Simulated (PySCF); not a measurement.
An unknown gives this computed stick spectrum. Method: TDDFT CAM-B3LYP/def2-SVPD, vertical, gas phase, core orbitals frozen in the response (PySCF 2.14.0, density-fitted response routines). Geometries: GFN2-xTB, one conformer each.

```
state  λ (nm)       f
   S1   302.2   0.274
   S2   262.1   0.062
   S3   248.7  0.0058
   S4   219.6  0.0000
   S5   208.1   0.125
   S6   199.3  0.0002
   S7   198.2  0.0019
   S8   190.8   0.050
```

Triplets computed (Tamm–Dancoff): 2.32, 3.66, 4.29 eV.

Orbital energies (eV): HOMO-3 -10.43, HOMO-2 -9.36, HOMO-1 -8.57, HOMO -7.56, LUMO -0.99, LUMO+1 1.07, LUMO+2 1.13.

Task: Which structure fits?
A. `C#CC1=COC(C)=P1`
B. `C=Pc1ccsc1`
C. `C=Cc1coc(C)p1`
D. `C=CC1=PC=CS1`

Result: D. Its S1, at 4.10 eV, is the lowest among the candidates; the nearest of the others has S1 at 4.44 eV. S1 is HOMO→LUMO (94%). Löwdin shares by element: HOMO carbon 53% or more, phosphorus 21% (atoms not listed hold the other 27%); LUMO carbon 31% or more, phosphorus 24%, sulfur 15% (atoms not listed hold the other 30%). At the same level the other candidates give, for their lowest levels:
- `C=Pc1ccsc1`: 279 nm (f 0.085); 253 nm (f 0.042); 238 nm (f 0.085); 216 nm (f 0.079); 206 nm (f 0.070); T1 2.67 eV; HOMO -8.01, LUMO -0.72 eV
- `C=Cc1coc(C)p1`: 248 nm (f 0.134); 234 nm (f 0.000); 222 nm (f 0.102); 209 nm (f 0.012); 205 nm (f 0.001); T1 3.13 eV; HOMO -7.70, LUMO 0.14 eV
- `C#Cc1coc(C)p1`: 239 nm (f 0.094); 231 nm (f 0.008); 218 nm (f 0.000); 217 nm (f 0.196); 209 nm (f 0.000); T1 3.12 eV; HOMO -7.89, LUMO 0.14 eV

The values belong to the conformer `[CH2:1]=[CH:2][c:3]1[p:4][cH:5][cH:6][s:7]1`: C1–C2–C3–P4 180°.

Cost: 4 timed runs behind this (TDDFT CAM-B3LYP/def2-SVPD; inputs of 12 to 15 atoms) took 42 to 83 s of wall time each, on one thread of Arm Neoverse N1 or Arm Neoverse V1 (where recorded). Some hosts were shared with other jobs.
